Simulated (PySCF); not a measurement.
Geometry (Å), atoms numbered from 1 in this order:
```xyz
23

Zr   -0.724    0.023   -0.722
S    -0.784   -0.035    2.105
C    -1.923   -1.416    2.341
C    -1.867    1.376    2.411
H    -2.807   -1.281    1.702
H    -2.210   -1.498    3.398
H    -1.384   -2.318    2.026
H    -2.755    1.311    1.766
H    -2.153    1.415    3.471
H    -1.293    2.272    2.143
F    -0.493    0.050   -2.636
S     2.104   -0.029   -0.765
C     2.416    1.398   -1.826
C     2.354   -1.393   -1.920
H     1.779    1.344   -2.720
H     3.478    1.443   -2.102
H     2.142    2.285   -1.240
H     1.722   -1.249   -2.808
H     3.414   -1.470   -2.198
H     2.036   -2.304   -1.396
F    -2.639    0.050   -0.504
F    -0.248    1.845   -0.240
F    -0.307   -1.829   -0.308
```

Method: PBE0-D3(BJ)/def2-SVP structure, KT2/pcSseg-1 (def2-TZVP on Zr) with gauge-including orbitals, in PySCF (one computed conformer, scalar relativity only through the core potential, isolated molecule, fast rotation and ring inversion assumed for equivalent nuclei).

Referencing at the same level of theory: TMS for $^{13}$C (183.22 ppm) and $^{1}$H (31.18 ppm); $^{33}$S (518.69 ppm) against CS2; $^{19}$F (138.57 ppm) vs CFCl3.

| atoms | nucleus | count | δ (ppm) |
| --- | --- | --- | --- |
| H5/H6/H7/H8/H9/H10/H15/H16/H17/H18/H19/H20 | $^{1}$H | 12 | 2.30 |
| F11/F21 | $^{19}$F | 2 | ? |
| C3/C4/C13/C14 | $^{13}$C | 4 | 24.1 |
| F22/F23 | $^{19}$F | 2 | ? |
| S2/S12 | $^{33}$S | 2 | -40 |

Q: Estimate the values marked ?.

A: 
- F11/F21: 131.5 ppm, fluorine bonded to Zr
- F22/F23: 126.7 ppm, fluorine bonded to Zr

Zr is described by an effective core potential, so it has no shielding of its own here; spin–orbit effects on the atoms bonded to it, which can be large, are absent, and the values of these neighbours are rough. Shifts are as computed, not scaled to solution data. Of 1313 compounds with measured shifts, 239 miss one by over three times the rms of a fit or turn the order of signals round; such compounds aren't used in these exercises. Unscaled 19F shifts against computed CFCl3 carry errors that often reach 10 to 50 ppm.

Run time: the KT2/pcSseg-1 Zr:def2-TZVP NMR shielding run behind this (23 atoms in its input) needed 55 s of wall time on 2 threads of Intel Xeon 6975P-C, with a peak memory of 2 GiB. The host was shared, so the time is rough.
